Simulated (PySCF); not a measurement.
Question: Write Cartesian coordinates for 1,1,1-trichloro-3,3,3-trifluoropropane (`FC(F)(F)CC(Cl)(Cl)Cl`) as optimised with PBE0-D3(BJ)/def2-SVP.

Answer: 
```xyz
11
C3H2Cl3F3 angstrom
F     -1.452   -0.358    1.423
C     -1.239   -0.541    0.124
F     -1.675   -1.768   -0.188
F     -1.992    0.330   -0.541
C      0.229   -0.461   -0.257
C      1.012    0.808    0.050
Cl     2.666    0.562   -0.581
Cl     0.303    2.224   -0.750
Cl     1.112    1.105    1.797
H      0.287   -0.636   -1.340
H      0.739   -1.295    0.246
```

Any rigid rotation of these coordinates is as good. Atoms count from 1 in this order. Of the pairs four or more bonds apart, F1···Cl9 is among the closest relative to their van der Waals radii: 2.98 Å, 92 % of the sum of Bondi's values.

Bonds between heavy atoms (Å): F1–C2 1.329, C2–F3 1.338, C2–F4 1.330, C2–C5 1.519, C5–C6 1.523, C6–Cl7 1.788, C6–Cl8 1.774, C6–Cl9 1.775.

Computed, not measured: PySCF, PBE0-D3(BJ)/def2-SVP geometry optimisation, gas phase.

Point group: near Cs, missed by 0.15 Å at most; the miss may be what the optimiser left on a soft mode. Whether it is a minimum is left open (no frequencies).

The PBE0-D3(BJ)/def2-SVP geometry optimisation behind this (11 atoms in its input) took 62 s of wall time on one thread of Arm Neoverse V1, with a peak memory of 0.73 GiB. The host was shared with other jobs, which can slow a run.
